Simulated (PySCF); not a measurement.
B(F)(Me)2(NH3) (C2H9BFN), SMILES CB(C)F.N (of its parts, which are bonded in the computed structure), neutral, multiplicity 1. The structure is a stationary point at PBE-D3(BJ)/def2-SVP. The structure was generated by enumeration; whether it is a known compound was not checked.

Method: PBE-D3(BJ)/def2-SVP in PySCF 2.14.0.

Harmonic wavenumbers (cm⁻¹): 156, 184, 201, 245, 250, 308, 356, 368, 507, 678, 679, 757, 764, 815, 824, 952, 1108, 1148, 1215, 1276, 1276, 1385, 1399, 1401, 1411, 1558, 1567, 2941, 2945, 3019, 3021, 3042, 3046, 3363, 3484, 3504. Rotational constants (GHz): 4.189, 4.113, 3.897; symmetry number 1.

Question: Work out the zero-point energy and the ideal-gas rigid-rotor harmonic-oscillator thermochemistry at 298.15 K and 1 atm.

Answer: ZPE = ½ Σ hcν = ½ × 51151 cm⁻¹ = 73.12 kcal/mol. H − E(el) = 78.52 kcal/mol. Entropy in cal/(mol K): translation 38.94, rotation 25.97, vibration 16.69, total 81.60. G − E(el) = 54.19 kcal/mol. Cp = 29.50 cal/(mol K).
